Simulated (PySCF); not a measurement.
Open-shell species derived from `C=C1OC(Cl)=CC1F`. All by UKS B3LYP (pcH-1 on C Cl F H O) in PySCF, non-relativistic with spin–orbit coupling as a perturbation, on GFN2-xTB geometries; isolated species, one conformer each; SCF stability not tested. Couplings are magnitudes for isotopes of over 50 % abundance, averaged over nuclei equivalent by connectivity (but not across a short bond from an atom whose three angles sum to over 350°); populations are Mulliken's. Couplings are sensitive to structure, and on GFN2-xTB geometries they can be far from those on DFT ones, by a factor of two or more for some ions and for spin on atoms past the first row.

```
                                                species                change   ⟨S²⟩      g1      g2      g3         largest spin population on                                                            largest couplings
[CH2+][C]1OC(Cl)=C[C@H]1F (charge +1 and doublet state)      electron removed  0.766  2.0018  2.0047  2.0074  carbon bonded to 2 C and H (0.50)  1 × 1H 166 MHz, 1 × 19F 88 MHz, 1 × 1H 34 MHz, 1 × 1H 19 MHz, and 1 smaller
                             [H]/[C]=C1/OC(Cl)=C[C@H]1F  H removed from sp2 C  0.760  2.0018  2.0020  2.0028    carbon bonded to C and H (1.06)                                 1 × 19F 22 MHz, 1 × 1H 12 MHz, 1 × 1H 11 MHz
```

(1) Predict the same entries for `C1=C(Cl)OC(=C)[C]1F` [radical] (H removed from sp3 C).

(2) Which has the highest and which the lowest g_iso, and which the widest g anisotropy?

(3) How many first-order lines does each doublet give under fast tumbling, over what width, and where is its centre at 9.5 GHz?

## Answers

(1) ⟨S²⟩: 0.778; g1: 2.0018; g2: 2.0042; g3: 2.0051; largest spin population on: carbon bonded to C and 2 H (0.63); largest couplings: 1 × 19F 59 MHz, 1 × 1H 38 MHz, 1 × 1H 37 MHz, 1 × 1H 7 MHz, and 1 smaller. The Mulliken spin populations are largest on C1 (+0.63), C7 (+0.36), C4 (+0.32) and C2 (-0.19). Three atoms exceed +0.15. The positive populations add up to 1.39 and the negative ones to -0.39, together 2S = 1. The angles at C1 add up to 360.0°, so it is planar. (Numbering: [CH2:1]=[C:2]1[O:3][C:4]([Cl:5])=[CH:6][C:7]1[F:8] (hydrogens: H9, H10 on C1; H11 on C6).)

(2) Highest: [CH2+][C]1OC(Cl)=C[C@H]1F (charge +1 and doublet state) (2.0046, largest spin population on carbon bonded to 2 C and H). Lowest: [H]/[C]=C1/OC(Cl)=C[C@H]1F (2.0022, largest spin population on carbon bonded to C and H). Widest: [CH2+][C]1OC(Cl)=C[C@H]1F (charge +1 and doublet state), g3 − g1 = 0.0057, which alone would spread the powder pattern at 94 GHz over 9.4 mT.

(3) 
```csv
species,lines,width (mT),centre (mT)
C=C1OC(Cl)=C[C]1F,64,5.3,338.75
[CH2+][C]1OC(Cl)=C[C@H]1F (charge +1 and doublet state),32,11.6,338.59
[H]/[C]=C1/OC(Cl)=C[C@H]1F,8,1.6,339.00
```

Splittings under 0.05 mT aren't counted.

The drawing needn't show where the spin sits: the atom drawn as the radical centre holds a spin population of 0.36 in C=C1OC(Cl)=C[C]1F and 0.00 in [CH2+][C]1OC(Cl)=C[C@H]1F (charge +1 and doublet state).

Time and hardware: 3 timed runs behind this (inputs of 11 to 12 atoms) took 34 to 60 s of wall time each, on one thread of various AMD EPYC and Arm Neoverse processors. The hosts were shared with other jobs, which can slow a run.
